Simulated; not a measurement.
The numbers below are computed, except where a source is named.
Correlation energies from several functionals, in hartree. Species: Bi4+ [Xe] 4f14 5d10 6s1; Al2+ [Ne] 3s1; Au+ [Xe] 4f14 5d10; Gd3+ [Xe] 4f7. Level of theory: non-relativistic Kohn-Sham, PBE, spin-polarised, spherical densities, point nucleus (a radial shooting solver on a logarithmic mesh with Libxc functionals). Every spin shell is full or empty, so the densities are truly spherical. Functionals are evaluated on that one density, not self-consistently.

functional,Bi4+,Al2+,Au+,Gd3+
PW92,-8.4690,-0.87709,-8.1735,-6.1721
VWN5,-8.5036,-0.88160,-8.2070,-6.1986
PZ,-8.4762,-0.87394,-8.1797,-6.1648
PW91,-5.3470,-0.43426,-5.1648,-3.7955
OP (B88),-4.3045,-0.43152,-4.1844,-3.1521
TPSS,-4.9777,-0.39370,-4.8136,-3.5208
revTPSS,-5.0148,-0.40361,-4.8533,-3.5544
r2SCAN,-5.0075,-0.39333,-4.8593,-3.5618
Tao-Mo,-4.8735,-0.35446,-4.7083,-3.4251

Cost: 4 timed runs behind this took 0.17 to 0.41 s of wall time each, on one thread (processor not recorded).
